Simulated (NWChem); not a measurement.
|  | SMILES | formula | geometry optimised at |
|---|---|---|---|
| A | F[SiH](Br)Br | SiHBr2F | B3LYP/6-31G* (spherical d) |
| B | CC[Te]N | C2H7NTe | PBE-D3(BJ)/def2-SVP |
| C | C[S][Au]<-[NH3] | CH6AuNS | PBE0/def2-SVP |
| D | C#C/C=C\F | C4H3F | PBE-D3(BJ)/def2-SVP |

Q: Rank by dipole moment, lowest first, as NWChem gives it at BHandHLYP/def2-SVP; def2 core potentials past Kr. Flexible species stand in one conformer each, which need not be the lowest.

A: A (1.18 D), D (1.44 D), B (2.33 D), C (7.73 D)
